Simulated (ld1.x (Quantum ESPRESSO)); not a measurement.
## At (Z = 85) PAW: all-electron and pseudo phase curves

ld1.x (Quantum ESPRESSO) 7.5 input, shortened:

```
&input
   title='At', zed=85., rel=1, dft='PBE', iswitch=3,
   config='[Xe] 4f14 5d10 6s2 6p4'
 /
 &inputp
   pseudotype=3, lpaw=.true., tm=.true., lloc=-1, rcloc=0.90,
   nlcc=.false.,
   which_augfun='PSQ', rmatch_augfun_nc=.true.
 /
6
6S  1  0   2.00   0.00  1.55  1.75  0.0
6S  1  0   0.00   0.05  1.55  1.75  0.0
6P  2  1   4.00   0.00  2.20  2.35  0.0
6P  2  1   0.00   0.55  2.20  2.35  0.0
5D  3  2  10.00   0.00  1.00  1.20  0.0
5D  3  2   0.00   1.50  1.00  1.20  0.0
 &test
   configts(1)='5d10 6s2 6p4'
 /
```

The phase is arctan(r·u′/u) with u = r·R(r), unwrapped; energies in Ry, scanned from -6 to 5 Ry. A pole is an energy at which the radial function vanishes at the test radius. The pseudo phase is shifted by a multiple of π to meet the all-electron one at the reference energy, and phase errors are pseudo minus all-electron; the curves can meet again beyond the range given. Levels narrower than the energy grid can be missing from the lists of poles.

**Question.** For each channel, where are the poles, and over which energies does the pseudopotential scatter like the atom?

**Answer.**

```csv
channel,radius (bohr),reference energy (Ry),"poles, all-electron","poles, pseudo",unbroken range about the reference energy with phases within 0.05 rad,phase error 1 Ry above the reference energy (rad)
s,2.56,-2.05,-1.12,-1.12,the whole range,+0.000
p,2.56,-1.06,0.76,0.76,below 3.7,+0.000
d,2.56,-3.57,"-3.50, 3.66","-3.50, 3.66",the whole range,+0.000
```

Note: ghost states, extra bound levels that the all-electron valence spectrum of the same l lacks: p at -1389.3 eV, s at -968.5 eV, s at -22.5 eV, f at -2.99 eV. A true bound ghost makes a file unfit for plane-wave use.

Phases in the p channel:

| E (Ry) | all-electron | pseudo |
| --- | --- | --- |
| -6.00 | 1.383 | 1.382 |
| -5.48 | 1.369 | 1.369 |
| -4.96 | 1.353 | 1.353 |
| -4.44 | 1.333 | 1.332 |
| -3.92 | 1.305 | 1.305 |
| -3.40 | 1.266 | 1.265 |
| -2.88 | 1.203 | 1.203 |
| -2.36 | 1.089 | 1.088 |
| -1.84 | 0.812 | 0.812 |
| -1.32 | -0.090 | -0.090 |
| -0.80 | -1.064 | -1.064 |
| -0.28 | -1.369 | -1.369 |
| 0.24 | -1.497 | -1.497 |
| 0.76 | -1.570 | -1.570 |
| 1.28 | -1.623 | -1.624 |
| 1.80 | -1.669 | -1.670 |
| 2.32 | -1.716 | -1.718 |
| 2.84 | -1.771 | -1.778 |
| 3.36 | -1.848 | -1.870 |
| 3.88 | -1.975 | -2.071 |
| 4.40 | -2.249 | -2.924 |
| 4.92 | -2.994 | -4.313 |

Cost: the run behind this took 5.4 s of wall time on one thread (processor not recorded).
